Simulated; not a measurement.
The numbers below are computed, except where a source is named.
Cf III, configuration [Rn] 5f9 7f1 (not the ground configuration).

Level of theory: scalar-relativistic Kohn-Sham, r2SCAN, spin-polarised, spherical densities, finite nucleus; open shells are filled with parallel spins first (spin-orbit coupling, left out, can overturn this in heavy ions); meta-GGA in the generalised Kohn-Sham scheme; Fermi nuclear charge, rms radius 5.84 fm (estimated from 0.836 A^(1/3) + 0.57 fm) (a radial shooting solver on a logarithmic mesh with Libxc functionals).

Energy parts (eV):
part                       energy
total                  -895679.30
kinetic                1082793.88
electron-nucleus      -2292026.96
Hartree                 327959.65
exchange-correlation    -14405.87

Orbitals (lengths in bohr, moments of r in powers of bohr; r(max) is where P^2 peaks; r(90%) holds 90 % of the orbital's charge):
orbital,occ.,eigenvalue (eV),<r>,r(90%),r(max)
1s down,1,-135658.6,0.01240,0.0231,0.007210
1s up,1,-135658.5,0.01240,0.0231,0.007210
2s down,1,-26059.60,0.05198,0.0815,0.04368
2s up,1,-26059.60,0.05198,0.0815,0.04368
2p up,3,-21142.33,0.04935,0.0809,0.03806
2p down,3,-21142.32,0.04935,0.0809,0.03806
3s up,1,-6747.063,0.1342,0.197,0.1241
3s down,1,-6746.086,0.1342,0.197,0.1241
3p up,3,-5397.940,0.1400,0.210,0.1285
3p down,3,-5396.903,0.1400,0.210,0.1285
3d up,5,-4335.300,0.1279,0.198,0.1055
3d down,5,-4334.509,0.1279,0.198,0.1055
4s up,1,-1808.943,0.2888,0.412,0.2756
4s down,1,-1808.502,0.2888,0.413,0.2757
4p up,3,-1368.007,0.3136,0.452,0.2975
4p down,3,-1367.744,0.3136,0.452,0.2975
4d up,5,-961.3110,0.3245,0.479,0.3001
4d down,5,-960.9678,0.3245,0.479,0.3002
4f up,7,-545.6536,0.3157,0.485,0.2581
4f down,7,-544.8661,0.3157,0.485,0.2582
5s up,1,-434.2637,0.5921,0.834,0.5654
5s down,1,-431.6080,0.5903,0.831,0.5642
5p up,3,-295.0824,0.6687,0.949,0.6308
5p down,3,-291.3990,0.6665,0.946,0.6290
5d up,5,-157.2605,0.7731,1.12,0.7041
5d down,5,-152.8715,0.7714,1.12,0.7018
6s up,1,-83.9059,1.287,1.83,1.183
6s down,1,-80.6088,1.304,1.85,1.190
6p up,3,-49.7910,1.583,2.27,1.419
6p down,3,-47.6823,1.610,2.31,1.435
5f up,7,-31.1608,1.110,1.75,0.8623
5f down,2,-27.0539,1.140,1.83,0.8636
7f up,1,-4.2095,10.28,14.5,10.83

The highest occupied level is 7f up at -4.209 eV. The density falls to 0.001 e/bohr^3 at r = 3.53 bohr. Spin moment in Bohr magnetons: 6. Summed over all electrons, <r^2> = 168.9 bohr^2, which gives a Langevin (diamagnetic) susceptibility term of -134 x 10^-6 cm^3/mol. The electron density at the nucleus is 1.149e+07 e/bohr^3 (large components only).

The calculation behind this took 0.73 s of wall time on one thread (processor not recorded).
